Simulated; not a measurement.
The numbers below are computed, except where a source is named.
Species: Rn24+. Configuration: [Kr] 4d10 4f14 5s2.

Code: a radial shooting solver on a logarithmic mesh with Libxc functionals. Model: Dirac Kohn-Sham, relativistic LDA (MacDonald-Vosko exchange, VWN5 correlation), spin-unpolarised, spherical densities, finite nucleus; Fermi nuclear charge, rms radius 5.6915 fm.

Energy parts (eV):
part                       energy
total                  -634388.91
kinetic                 749024.19
electron-nucleus      -1576494.62
Hartree                 202207.50
exchange-correlation     -9125.97

Orbitals (lengths in bohr, moments of r in powers of bohr; r(90%) holds 90 % of the orbital's charge):
orbital  occ.  eigenvalue (eV)      <r^2>  r(90%)  <1/r>
1s1/2       2        -98248.60  0.0003184  0.0278  108.6
2s1/2       2        -18401.07   0.004736  0.0988  27.11
2p1/2       2        -17750.39   0.003303  0.0860  27.06
2p3/2       4        -15038.18   0.004473  0.0984  21.03
3s1/2       2        -4967.547    0.03055   0.240  9.939
3p1/2       2        -4668.614    0.02758   0.232  9.857
3p3/2       4        -4052.935    0.03377   0.255  8.264
3d3/2       4        -3562.730    0.02551   0.229  8.176
3d5/2       6        -3432.705    0.02718   0.236  7.832
4s1/2       2        -1627.538     0.1427   0.509  4.272
4p1/2       2        -1494.541     0.1430   0.514  4.170
4p3/2       4        -1336.807     0.1711   0.561  3.622
4d3/2       4        -1119.550     0.1719   0.572  3.449
4d5/2       6        -1089.523     0.1808   0.586  3.330
4f5/2       6        -803.8272     0.1758   0.601  3.064
4f7/2       8        -796.2502     0.1800   0.608  3.021
5s1/2       2        -734.3602     0.5504   0.981  2.036

The highest occupied level is 5s1/2 at -734.36 eV. The electron density at the nucleus is 3.699e+06 e/bohr^3.

Cost: the calculation behind this took 0.13 s of wall time on one thread (processor not recorded).
